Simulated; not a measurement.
Values are calculated unless marked as measured or tabulated.
Sb3+, configuration [Kr] 4d10 5s1.5 5p0.5 (fractional occupations, a model configuration). Level of theory: scalar-relativistic Kohn-Sham, SCAN, spin-polarised, spherical densities, finite nucleus; open shells are filled with parallel spins first (spin-orbit coupling, left out, can overturn this in heavy ions); meta-GGA in the generalised Kohn-Sham scheme; Fermi nuclear charge, rms radius 4.6802 fm (a radial shooting solver on a logarithmic mesh with Libxc functionals).

Normalised radial functions P(r) = r R(r), r in bohr:

```
   r/bohr * 4d up, o 5s down, + 5p up (the largest magnitude, 1.06, reaches the edge; | marks zero, & curves that meet)
 0.001136                             &o
 0.001503                             &o
 0.002005                             &o
 0.002653                             &o
  0.00351                             & o
 0.004681                             & o
 0.006194                             & o
 0.008262                             &  o
  0.01093                             *+ o
  0.01458                             *+ o
  0.01929                             *+ o
  0.02552                             * &
  0.03404                             o* +
  0.04504                           o | * +
  0.06008                         o   |  *+
  0.07949                        o    |   + *
    0.106                         o   | +      *
   0.1403                            +o           *
   0.1856                        +    |    o         *
   0.2475                       +     |      o     *
   0.3275                          +  |   o *
   0.4369                      *  o   |  +
    0.578         *        o          |        +
   0.7709  *                  o       |       +
     1.02   *                         +   o
     1.35          *       +          |               o
      1.8           +       *         |                    o
    2.382           +             *   |                o
    3.177                 +          *|        o
    4.203                        +    *  o
    5.606                            +&
    7.418                             &
```

4d up: eigenvalue -64.378 eV, 1 radial node at r = 0.376 bohr, <r> = 1.02 bohr, 90 % of the charge inside 1.57 bohr. 5s down: eigenvalue -38.387 eV, 4 radial nodes at r = 0.0354, 0.141, 0.378, 0.943 bohr, <r> = 2.02 bohr, 90 % of the charge inside 2.90 bohr. 5p up: eigenvalue -29.763 eV, 3 radial nodes at r = 0.125, 0.382, 1.03 bohr, <r> = 2.33 bohr, 90 % of the charge inside 3.36 bohr.

Time and hardware: the calculation behind this took 0.21 s of wall time on one thread (processor not recorded).
